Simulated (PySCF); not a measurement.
## Computed properties of 1-fluoro-1-methoxycyclopropane (C4H7FO), SMILES FC1(OC)CC1

1-fluoro-1-methoxycyclopropane (C₄H₇FO), SMILES COC1(F)CC1. Coordinates come from a B3LYP-D3(BJ)/def2-SVP optimisation. One conformer was computed; it need not be the lowest. All values are computed for the isolated molecule unless a solvent is named; none is compared with measurement here.

**Structure.** All 33 harmonic modes at B3LYP-D3(BJ)/def2-SVP (PySCF) are real, so it is a minimum. With heavy atoms numbered as in [CH3:1][O:2][C:3]1([F:4])[CH2:5][CH2:6]1, the shortest bond between them is O2–C3 at 1.361 Å and the longest C5–C6 at 1.536 Å.

**Vibrations.** The strongest infrared lines (harmonic, unscaled, degenerate partners summed) lie at 1277 cm⁻¹ (136 km/mol, C 61 %, H 26 %, O 9 %), 1362 cm⁻¹ (117 km/mol, H 55 %, C 37 %), 1516 cm⁻¹ (108 km/mol, C 60 %, H 36 %). The softest mode is at 119 cm⁻¹ and the zero-point energy is 66.2 kcal/mol.

**Electronic structure.** r2SCAN/def2-TZVP (PySCF) places the frontier levels at -6.51 and 1.39 eV, a gap of 7.90 eV, and gives a dipole moment of 1.61 D and a mean polarisability of 52.1 bohr³. PBE/def2-TZVP (PySCF) at the same geometry gives -6.25 and 0.64 eV, so its gap is 1.01 eV narrower. An orbital gap is neither the optical nor the fundamental gap.

**Excitations.** TDDFT-B3LYP/def2-SVPD (PySCF) has S1 at 7.19 eV (172 nm, f = 0.004, weak); the most intense of the 10 singlets computed lies at 7.68 eV (f = 0.04). T1 (TDA) is at 7.09 eV. TDDFT-PBE/def2-SVPD (PySCF) puts S1 at 6.50 eV. No vertical singlet excitation falls in the visible range (under 3.1 eV).

**NMR.** GIAO shifts at PBE0/pcSseg-1 (PySCF) (non-relativistic, atoms alike by connectivity averaged): ¹³C from 15.4 to 106.7 ppm against TMS; ¹H from 1.3 to 3.8 ppm against TMS; ¹⁹F at -176.0 ppm against CFCl3.

**Solvation.** SMD-B3LYP/def2-SVP (PySCF) gives -1.0 kcal/mol in water, -3.8 kcal/mol in ethylethanoate, -3.9 kcal/mol in methanol (1 M in both phases, gas-phase geometry); of these solvents methanol holds the molecule best.
